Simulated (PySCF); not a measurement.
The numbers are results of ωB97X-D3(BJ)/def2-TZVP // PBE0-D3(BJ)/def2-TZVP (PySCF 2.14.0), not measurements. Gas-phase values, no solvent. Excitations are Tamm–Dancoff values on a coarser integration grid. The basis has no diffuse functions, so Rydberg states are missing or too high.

Reference species (SMILES): `C/C=[SiH]/C` (neutral, multiplicity 1).

```yaml
dipole_moment: 1.38 D
brightest of the four lowest singlets (TDA): 5.45 eV
HOMO: -8.02 eV
S1 oscillator strength: 0.425
```

After one change: the dipole moment is nearly the same; the brightest of the four lowest singlets (TDA) rises by 0.05 eV; the HOMO hardly moves; the S1 oscillator strength goes up by 0.022.

Question: Name the change that produced these shifts. The new species is one of these.
(A) `C/C=C/[SiH3]`
(B) `C/C=[SiH]\C`
(C) `C1C[SiH2]C1`
(D) `C/C=C\[SiH3]`

Answer: B, `C/C=[SiH]\C`
